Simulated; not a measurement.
Reactions of `[CH3][SnH2][CH2][AlH2]`.

Gas-phase electronic energies from the program, PBE0-D4/def2-TZVP geometries. CCSD(T)/CBS adds triple-zeta CCSD(T) − MP2 to the extrapolated MP2 energy (def2 sets, frozen cores). This one scheme is used for every species, atoms too. DFT in def2-TZVPP. No spin–orbit coupling; open shells (•) take unrestricted orbitals. Spin–orbit coupling would lower the free atoms: a little for Al, C; strongly for Sn. def2 core potentials past Kr. For Se, Sn outer-core shells are correlated without core-valence functions, so the limit isn't a true one: a few kJ/mol of doubt a bond, and 10 to 20 or more in all where bonds break to atoms. Scalar relativity is left out up to krypton. One conformer a species, not always the lowest.

```json
{"reaction": "`[CH3][SnH2][CH2][AlH2]` → Al• + 2 C• + 9 H• + Sn•", "ωB97M-V (kJ/mol)": "4046", "B2PLYP (kJ/mol)": "3984"}
{"reaction": "`[CH3][SnH2][CH2][AlH2]` + `B[CH2][Zn][CH3]` → `B[CH2][SnH2][CH3]` + `[CH3][Zn][CH2][AlH2]`", "ωB97M-V (kJ/mol)": "7", "B2PLYP (kJ/mol)": "6"}
{"reaction": "`[CH3][SnH2][CH2][AlH2]` + `[OH][AlH2]` → `[CH3][SnH2][O][AlH2]` + `[CH3][AlH2]`", "ωB97M-V (kJ/mol)": "-38", "B2PLYP (kJ/mol)": "-44"}
{"reaction": "`[CH3][SnH2][CH2][AlH2]` + H₂ → `[CH3][SnH3]` + `[CH3][AlH2]`", "ωB97M-V (kJ/mol)": "-25", "B2PLYP (kJ/mol)": "-29"}
{"reaction": "`[CH3][SnH2][CH2][AlH2]` + H–F → `[CH3][SnH2][F]` + `[CH3][AlH2]`", "ωB97M-V (kJ/mol)": "-69", "B2PLYP (kJ/mol)": "-75"}
{"reaction": "`[CH3][SnH2][CH2][AlH2]` + `C=C[SiH2]Cl` → `C=C[SiH2][AlH2]` + `[CH3][SnH2][CH2]Cl`", "ωB97M-V (kJ/mol)": "196", "B2PLYP (kJ/mol)": "190"}
{"reaction": "`[CH3][SnH2][CH2][AlH2]` + `N=CO` → `[CH3][SnH2][O]C=N` + `[CH3][AlH2]`", "ωB97M-V (kJ/mol)": "-21", "B2PLYP (kJ/mol)": "-26"}
{"reaction": "`[CH3][SnH2][CH2][AlH2]` + `BO` → `BO[CH2][AlH2]` + `[CH3][SnH3]`", "ωB97M-V (kJ/mol)": "106", "B2PLYP (kJ/mol)": "105"}
{"reaction": "`[CH3][SnH2][CH2][AlH2]` + H₂Se → `[AlH2][SeH]` + `[CH3][SnH2][CH3]`", "ωB97M-V (kJ/mol)": "-112", "B2PLYP (kJ/mol)": "-117"}
{"reaction": "`[CH3][SnH2][CH2][AlH2]` + `CN[SiH3]` → `CN[SiH2][AlH2]` + `[CH3][SnH2][CH3]`", "ωB97M-V (kJ/mol)": "32", "B2PLYP (kJ/mol)": "27"}
```

Question: Give the CCSD(T)/CBS values in the same order. (An estimate is asked.)

Answer: The calculation gave: 4067, 7, -35, -12, -56, 192, -20, 121, -113, 29 kJ/mol.

Largest T1 diagnostic: 0.018, for Al•.

Wall-clock times of runs on species here (2 to 13 atoms): PBE0-D4/def2-TZVPP single point (23 runs), 0.05 to 6.5 s each on 2 to 4 threads; wB97M-V/def2-TZVPP single point (23 runs), 0.15 to 20 s each on 2 to 4 threads; PBE0-D4/def2-TZVP relaxation (23 runs), 0.15 s to 2.1 min each on 2 to 4 threads, plus one NVIDIA H100 GPU for one of the runs; CCSD(T)/def2-TZVPP single point (21 runs), 0.1 s to 9.4 min each on 2 to 4 threads. They ran on various AMD EPYC, Arm Neoverse and Intel Xeon processors (where recorded). Some hosts and some GPUs were shared, so the times are rough. The program was a development build.
